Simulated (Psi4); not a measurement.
Intended: ClSn, doublet, geometry from GFN2-xTB (such geometries of metal compounds can be far from the true shape) (all electrons, no relativity), WB97X/STO-3G run with Psi4.

Input for Psi4:
```
memory 2 GB

molecule {
0 2
Sn   -0.00000000   -0.00000000   -0.60000371
Cl    0.00000000    0.00000000    1.76471678
}

set {
  basis sto-3g
  reference uks
  scf_type pk
  frozen_core df
}

energy('wb97x')
print_variables()
```

The log (banner, timings and long lists left out):

```
Error: option FROZEN_CORE is not contained in the list of available options.

Error: option FROZEN_CORE is not contained in the list of available options.

Did you mean?

Did you mean?

Traceback (most recent call last):
  File "psi4", line 375, in <module>
  File "<string>", line 24, in <module>

RuntimeError:
Fatal Error: FROZEN_CORE is not a valid option.
The most recent 5 function calls were:

psi::PsiException::PsiException(std::__cxx11::basic_string<char, std::char_traits<char>, std::allocator<char> >, char const*, int)

Printing out the relevant lines from the Psithon --> Python processed input file:
    """)
    core.IO.set_default_namespace("")
    core.set_global_option("BASIS", "sto-3g")
    core.set_global_option("REFERENCE", "uks")
    core.set_global_option("SCF_TYPE", "pk")
--> core.set_global_option("FROZEN_CORE", "df")
    energy('wb97x')
    print_variables()

!----------------------------------------------------------------------------------!
!                                                                                  !
! Fatal Error: FROZEN_CORE is not a valid option.                                  !
! The most recent 5 function calls were:                                           !
! psi::PsiException::PsiException(std::__cxx11::basic_string<char,                 !
!     std::char_traits<char>, std::allocator<char> >, char const*, int)            !
!                                                                                  !
!----------------------------------------------------------------------------------!
```

### Question
Why isn't this the intended calculation, and what should change?

### Answer
An option was typed that Psi4 doesn't have. The program stops before any SCF cycle: `Fatal Error: FROZEN_CORE is not a valid option.`. Mend: drop it, or use the name from the manual with a value that fits.
```diff
   scf_type pk
-  frozen_core df
 }
```
The mended run converges to -6420.66170 Eh.
